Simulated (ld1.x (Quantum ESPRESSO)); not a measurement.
Fr: excitation energies, all-electron against PAW

```json
{
  "Element": "francium (Fr)",
  "Generator": "ld1.x (Quantum ESPRESSO) 7.5",
  "Type": "PAW",
  "Functional": "Wu–Cohen",
  "Relativity": "scalar-relativistic",
  "Frozen core": "[Xe] 4f14 5d10",
  "Valence charge": "9",
  "Reference configuration": "6s2 6p6 6d0 7s0.75 7p0.25",
  "Partial waves": "6s (bound): rcut 2.25, rcutus 2.60 bohr; 7s (bound): rcut 2.25, rcutus 2.60 bohr; 6p (bound): rcut 3.35, rcutus 4.20 bohr; 7p (bound): rcut 3.35, rcutus 4.20 bohr; 6d (bound, empty): rcut 4.10, rcutus 4.40 bohr; 6d channel at 0.9 Ry: rcut 4.10, rcutus 4.40 bohr",
  "Local potential": "all-electron potential smoothed inside 2.10 bohr (lloc = -1)",
  "Core correction": "a·sin(br)/r model core inside 2.05 bohr",
  "Augmentation charge": "BESSEL, radius 1.95 bohr"
}
```

Energies are relative to the spin-unpolarised reference configuration 6s2 6p6 6d0 7s0.75 7p0.25; without spin polarisation the order of configurations can differ from experiment. Not all tests gave a result: test run stopped at test 6 of 7 (negative rho).

Its overlap operator is not positive definite in a basis up to 400 Ry (lowest eigenvalue p -0.67, d -0.40), so the file is unfit for use: the generalised eigenproblem breaks down once the basis is large enough, and its test numbers describe a broken file.

```json
{"valence configuration": "6s2 6p6 6d0 7s1 7p0", "charge": "0", "ΔE all-electron (eV)": "-0.390", "error AE − PS (meV)": "+0.6"}
{"valence configuration": "6s2 6p6 6d0 7s0 7p0", "charge": "+1", "ΔE all-electron (eV)": "3.521", "error AE − PS (meV)": "+6.0"}
{"valence configuration": "6s2 6p6 6d0 7s0.5 7p0", "charge": "+0.5", "ΔE all-electron (eV)": "1.088", "error AE − PS (meV)": "+0.4"}
{"valence configuration": "6s2 6p6 6d1 7s0 7p0", "charge": "0", "ΔE all-electron (eV)": "1.498", "error AE − PS (meV)": "-1.0"}
{"valence configuration": "6s2 6p6 6d0.5 7s0.5 7p0", "charge": "0", "ΔE all-electron (eV)": "0.566", "error AE − PS (meV)": "-0.2"}
```

Levels in the configuration 6s2 6p6 6d0 7s0 7p0:

```csv
level,all-electron (eV),pseudo (eV)
6s,-33.812,-33.664
6p,-17.451,-17.342
```

The ghost test of this file was not conclusive.

Timing: the run behind this took 2.2 s of wall time on one thread (processor not recorded).
